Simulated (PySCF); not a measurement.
selenium hexafluoride (F$_{6}$Se), singlet, at a GFN2-xTB geometry, with bond 7-2 at 1.3 times its length.

PySCF was given this input:
```python
from pyscf import gto, scf, dft

mol = gto.Mole()
mol.atom = '''
    F     0.97227429   -1.31989934   -0.49748921
    Se   -0.00000000    0.00000000    0.00000000
    F     1.22973411    1.08914258   -0.48628133
    F    -1.22973411   -1.08914258    0.48628133
    F    -0.69092966    0.08112488   -1.56556125
    F     0.69092966   -0.08112488    1.56556125
    F    -1.26395658    1.71586914    0.64673597
'''
mol.basis = 'def2-svp'
mol.verbose = 4
mol.build()

mf = dft.RKS(mol)
mf.xc = 'b3lyp'
mf = mf.density_fit(auxbasis='def2-universal-jkfit')
mf.kernel()
mf.analyze()
```

### Question
What does this run give for the number of basis functions, nuclear repulsion energy, dipole moment, total energy, HOMO energy, HOMO-LUMO gap?

### Answer

The number of basis functions is 116. The nuclear repulsion energy is 783.7580 Eh and the dipole moment comes out as 1.51 D. The total energy comes out as -2999.693398 Ha and the HOMO energy is -10.58 eV. The HOMO-LUMO gap comes out as 4.37 eV.

### Question
Roughly what does it cost on one core?

### Answer
about 15 core-seconds (a rough figure).
